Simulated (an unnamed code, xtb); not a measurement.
One start relaxed at several levels (xtb for GFN2-xTB, else the unnamed code in def2-TZVP; the unnamed code runs unrestricted): Li3O, start arrangement: rhombus, atoms in the order Li-O-Li-Li.

```xyz
4

Li    -1.0892     0.1976     0.3004
O     -0.1053     1.4683    -1.3477
Li     1.0892    -0.1976    -0.3004
Li     0.1053    -1.4683     1.3477
```
Charge 0, spin multiplicity 2.

Bonds are judged by distance (1.2 times the sum of covalent radii, 1.32 for bridging hydrogen, 1.5 where pieces are held stiffly; atoms across a flat four-ring of two O, N, S or halogen bridges, and doubly bridged s-block atoms, are not joined).

The multiplicity alone is fixed; the levels may sit in different spatial states.

| level | first stationary point | lowering from it (kcal/mol) | final structure | point group | Li–Li bonds (Å) | Li–O bonds (Å) | lowest mode (cm⁻¹) | rough cost (core-s, shared machine) |
|---|---|---|---|---|---|---|---|---|
| GFN2-xTB | minimum | 0.0 | planar, 5 bonds (2 Li with 2 neighbours, 1 Li with 3 neighbours, 1 O with 3 neighbours) | C2v | 2.507 | 1.654 to 1.739 | 66 | - |
| r2SCAN0 | minimum | 0.0 | [?] | [?] | [?] | [?] | 99 | 100 |

Estimate the withheld r2SCAN0 entries.


- r2SCAN0, final structure: planar, 6 bonds (3 Li with 3 neighbours, 1 O with 3 neighbours)
- r2SCAN0, point group: D3h
- r2SCAN0, Li–Li bonds (Å): 2.890 to 2.894
- r2SCAN0, Li–O bonds (Å): 1.669

The multiplicity was held at 2; other spin states were not compared, and one may lie lower.
GFN2-xTB: This xTB method has no spin polarisation; the multiplicity only sets the occupations.
r2SCAN0: At the end point <S²> = 0.75.
